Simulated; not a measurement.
Problem. These are the eigenvalues of the occupied orbitals of an atom or ion with whole-number occupations (eV). Method: scalar-relativistic Kohn-Sham, PBE, spin-unpolarised, spherical densities, point nucleus; computed with a radial shooting solver on a logarithmic mesh with Libxc functionals.

1s: -107259.5
2s: -19909.18
2p: -16731.41
3s: -5063.998
3p: -4174.485
3d: -3365.590
4s: -1357.098
4p: -1066.194
4d: -760.7554
4f: -432.2080
5s: -392.0231
5p: -303.6002
5d: -206.7972
6s: -155.9383

Which element is it, and in what charge state? The configuration may be excited.

Solution. Z = 89, actinium, charge +10: Ac10+ in [Xe] 4f14 5d10 6s1. The list shows which subshells hold electrons but not how many an open one holds; the 1s level, -3941.7 hartree, gives Z - s = 88.8 by -(Z - s)^2/2, which with screening and relativity narrows Z to a few neighbours, and the depths of the outer levels then fix element, charge and occupations together.

The calculation behind this took 0.18 s of wall time on one thread (processor not recorded).
